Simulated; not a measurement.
The gradient vanishes at this geometry of SH3.

```xyz
4

S     -0.3280     0.0000     0.0000
H      1.0062     0.0000     0.0000
H     -0.3392     1.4970     0.0000
H     -0.3392    -1.4970     0.0000
```
Charge 0, spin multiplicity 2.

Q: Is this stationary point a minimum or a saddle point for frozen-core CCSD(T)/def2-TZVP, unrestricted as run? Give the evidence from the Hessian.

A: First-order saddle, 473i cm⁻¹. Harmonic wavenumbers (cm⁻¹): 473i, 232, 888, 1276, 1793, 2764. The lowest imaginary mode moves mainly H4, H3. Stepping along it and relaxing lowers the energy by 0.67 kcal/mol: the bonds are kept, in a shape that is T-shaped and slightly pyramidal (that point against this one: sorted bond angles differing by up to 21°), and the point group is then Cs (minimum). Another start of this set ends 8.35 kcal/mol lower than the final point (H2S + H, closest contact H···H 4.06 Å; Cs). At the final point <S²> of the reference = 0.80.
